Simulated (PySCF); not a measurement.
## `CO[C@@H]1C[C@H]1C1=CC1`, C7H10O

Molfile (atoms numbered from 1):
```
C7H10O
     RDKit          3D

 18 19  0  0  0  0  0  0  0  0999 V2000
   -2.6660    0.7844   -0.0227 C   0  0  0  0  0  0  0  0  0  0  0  0
   -2.1644   -0.5095    0.2234 O   0  0  0  0  0  0  0  0  0  0  0  0
   -0.8524   -0.6751   -0.1948 C   0  0  2  0  0  0  0  0  0  0  0  0
   -0.0290   -1.7151    0.4768 C   0  0  0  0  0  0  0  0  0  0  0  0
    0.2795   -0.2550    0.7343 C   0  0  1  0  0  0  0  0  0  0  0  0
    1.4610    0.3387    0.1667 C   0  0  0  0  0  0  0  0  0  0  0  0
    2.4402    1.1978    0.1629 C   0  0  0  0  0  0  0  0  0  0  0  0
    2.3776    0.2784   -1.0223 C   0  0  0  0  0  0  0  0  0  0  0  0
   -3.6971    0.7866    0.3242 H   0  0  0  0  0  0  0  0  0  0  0  0
   -2.6384    1.0214   -1.0930 H   0  0  0  0  0  0  0  0  0  0  0  0
   -2.0932    1.5447    0.5201 H   0  0  0  0  0  0  0  0  0  0  0  0
   -0.6983   -0.5003   -1.2592 H   0  0  0  0  0  0  0  0  0  0  0  0
    0.6635   -2.2806   -0.1267 H   0  0  0  0  0  0  0  0  0  0  0  0
   -0.4898   -2.2687    1.2789 H   0  0  0  0  0  0  0  0  0  0  0  0
   -0.0177    0.1350    1.7013 H   0  0  0  0  0  0  0  0  0  0  0  0
    2.9802    1.9962    0.6061 H   0  0  0  0  0  0  0  0  0  0  0  0
    3.0915   -0.5346   -1.1124 H   0  0  0  0  0  0  0  0  0  0  0  0
    2.0440    0.6619   -1.9821 H   0  0  0  0  0  0  0  0  0  0  0  0
  1  2  1  0
  2  3  1  0
  3  4  1  0
  4  5  1  0
  5  6  1  0
  6  7  2  0
  7  8  1  0
  5  3  1  0
  8  6  1  0
  1  9  1  0
  1 10  1  0
  1 11  1  0
  3 12  1  6
  4 13  1  0
  4 14  1  0
  5 15  1  1
  7 16  1  0
  8 17  1  0
  8 18  1  0
M  END
```

Theory: PySCF, GIAO KT3/pcSseg-1 magnetisability, rotational g tensor and spin-rotation constants, non-relativistic, gas phase. Geometry: GFN2-xTB.

**Question.** Give the nuclear spin-rotation constants along the inertial axes (H = +C I·J) beside the isotropic shieldings.

**Answer.** Rotational constants 4.2555, 1.1871, 1.0533 GHz. A star marks the isotopologue with that one atom substituted, in its own axes.
| atom | isotope | Caa (kHz) | Cbb (kHz) | Ccc (kHz) | mean (kHz) | σ (ppm) |
| --- | --- | --- | --- | --- | --- | --- |
| H9 | 1H | 0.215 | -0.132 | -0.095 | -0.004 | 28.1 |
| H10 | 1H | -0.408 | -0.107 | 0.031 | -0.161 | 28.4 |
| H11 | 1H | -0.183 | -0.083 | -0.044 | -0.103 | 28.3 |
| H12 | 1H | -0.439 | -0.098 | 0.030 | -0.169 | 28.3 |
| H13 | 1H | -0.294 | -0.070 | -0.073 | -0.146 | 30.5 |
| H14 | 1H | -0.325 | -0.063 | -0.073 | -0.153 | 30.5 |
| H15 | 1H | -0.419 | -0.125 | 0.020 | -0.175 | 29.7 |
| H16 | 1H | -0.210 | -0.049 | -0.021 | -0.093 | 25.3 |
| H17 | 1H | -0.283 | -0.037 | -0.102 | -0.141 | 31.0 |
| H18 | 1H | -0.437 | -0.100 | -0.009 | -0.182 | 31.0 |
| C1 | 13C* | 1.008 | 0.170 | 0.252 | 0.477 | 124.8 |
| O2 | 17O* | -0.326 | -0.150 | -0.092 | -0.189 | 279.1 |
| C3 | 13C* | 0.675 | 0.292 | 0.254 | 0.407 | 120.5 |
| C4 | 13C* | 0.463 | 0.229 | 0.132 | 0.274 | 168.8 |
| C5 | 13C* | 0.496 | 0.217 | 0.154 | 0.289 | 165.1 |
| C6 | 13C* | 1.343 | 0.202 | 0.428 | 0.658 | 67.4 |
| C7 | 13C* | 0.868 | 0.231 | 0.408 | 0.502 | 89.2 |
| C8 | 13C* | 0.626 | 0.088 | 0.181 | 0.298 | 176.0 |

For the geometry as given, no vibrational averaging.

**Question.** How do the rotational constants and the g tensor change when H9, H10, H11, H12, H13, H14, H15, H16, H17, H18 are replaced by deuterium?

**Answer.** Constants 3.3097, 1.0387, 0.9199 GHz; g -0.0109, -0.0034, -0.0057, against -0.0145, -0.0037, -0.0066 before.

Run time: the PySCF run behind this (18 atoms in its input) took 63 s of wall time on one thread of Intel Xeon Platinum 8488C, with a peak memory of 0.66 GiB. The host was shared with other jobs.
